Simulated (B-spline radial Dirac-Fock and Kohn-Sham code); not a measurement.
# Magnetic form factor of the 3d shell of Mt⁸⁹⁺

System: the Mt⁸⁹⁺ ion in the configuration 1s2 2s2 2p6 3s2 3p6 3d2 (predicted ground configuration).

Input of the calculation (task.json; shells as n, l, electrons):

```json
{"items": [{
  "Z": 109,
  "q": 89,
  "cfg": [[1, 0, 2], [2, 0, 2], [2, 1, 6], [3, 0, 2], [3, 1, 6], [3, 2, 2]],
  "A": 277,
  "rrms": 6.0196,
  "do": ["scatter"],
  "s": [0.0, 0.05, 0.1, 0.15, 0.2, 0.25, 0.3, 0.35, 0.4, 0.45, 0.5, 0.6, 0.7, 0.8, 0.9, 1.0, 1.1, 1.2, 1.4, 1.6, 1.8, 2.0, 2.5, 3.0, 3.5, 4.0, 5.0, 6.0],
  "pz": [0, 0.1, 0.2, 0.3, 0.4, 0.5, 0.6, 0.8, 1.0, 1.2, 1.4, 1.6, 1.8, 2.0, 2.5, 3.0, 4.0, 5.0, 7.0, 10.0, 15.0, 20.0, 30.0, 40.0, 60.0, 100.0],
  "hv_scatter": [2000, 8047.8, 10000, 17479.3, 20000, 50000, 100000, 500000]
}]}
```

Run with: `python xray_run.py task.json out`

Method: configuration-average Dirac-Fock orbitals. Computed with a radial B-spline solver. ⟨j_K⟩ is the integral of the 3d radial density with the spherical Bessel function j_K(4πsr), s = sin θ/λ.

```tsv
s (Å⁻¹)	⟨j0⟩	⟨j2⟩	⟨j4⟩
0	1.0000	0.0000	0.0000
0.05	0.9998	0.0001	0.0000
0.1	0.9991	0.0004	0.0000
0.15	0.9979	0.0008	0.0000
0.2	0.9963	0.0015	0.0000
0.25	0.9943	0.0023	0.0000
0.3	0.9918	0.0033	0.0000
0.35	0.9888	0.0045	0.0000
0.4	0.9854	0.0058	0.0000
0.45	0.9815	0.0074	0.0000
0.5	0.9773	0.0090	0.0000
0.6	0.9674	0.0129	0.0001
0.7	0.9559	0.0175	0.0001
0.8	0.9428	0.0226	0.0002
0.9	0.9282	0.0283	0.0003
1	0.9121	0.0345	0.0005
1.1	0.8947	0.0411	0.0007
1.2	0.8759	0.0482	0.0010
1.4	0.8350	0.0635	0.0018
1.6	0.7901	0.0798	0.0030
```

Radial moments of the shell: ⟨r²⟩ = 0.01248, ⟨r⁴⟩ = 0.0002599, ⟨r⁶⟩ = 8.126e-06 in powers of bohr.
